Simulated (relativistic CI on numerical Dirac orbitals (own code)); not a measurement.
Sensitivity of the levels of Pu68+ to α

Computed by Dirac-Coulomb-Breit CI, separate exchange-only KLI orbitals for each configuration, derivatives by finite differences, unscaled Slater integrals, QED left out (own radial code, finite nucleus).

Configuration list (outside the closed core [Ne]): 3s2.3p6.3d8, 3s2.3p5.3d9, 3s2.3p4.3d10, 3s.3p6.3d9, 3p6.3d10, 3s.3p5.3d10, 3s2.3p6.3d7.4s, 3s2.3p6.3d7.4p. Levels of other configurations are missing.

With x = (α/α₀)² − 1 an excitation energy changes as ω = ω₀ + qx; K = 2q/ω₀ is the relative enhancement. Terms are leading LS components, so labels can repeat.

Lowest level 3s2.3p6.3d8 3F_4.

| Level | ω₀ (cm⁻¹) | q (cm⁻¹) |
| --- | --- | --- |
| 3s2.3p6.3d8 1D_2 | 102523 | 11930 |
| 3s2.3p6.3d8 1S_0 | 335568 | 39070 |
| 3s2.3p6.3d8 3F_3 | 1680076 | 1.765e+06 |
| 3s2.3p6.3d8 3P_2 | 1787986 | 1.772e+06 |
| 3s2.3p6.3d8 1G_4 | 1835054 | 1.75e+06 |
| 3s2.3p6.3d8 3P_1 | 1852168 | 1.788e+06 |
| 3s2.3p6.3d8 3F_2 | 3439011 | 3.533e+06 |
| 3s2.3p6.3d8 3P_0 | 3712224 | 3.555e+06 |
| 3s2.3p5.3d9 3F°_4 | 5760981 | 2.086e+06 |
| 3s2.3p5.3d9 1D°_2 | 5875798 | 2.104e+06 |
| 3s2.3p5.3d9 3D°_3 | 6055134 | 2.117e+06 |
| 3s2.3p5.3d9 1P°_1 | 6176922 | 2.131e+06 |
| 3s2.3p5.3d9 3D°_2 | 7610804 | 3.859e+06 |

At this charge energies of transitions that change n are usually good to better than 1 %, and those within a shell (Δn = 0) to a few per cent.

Which transition from the lowest level has the largest |K|?

3s2.3p6.3d8 3F_3 at 1680076 cm⁻¹, K = 2.1.
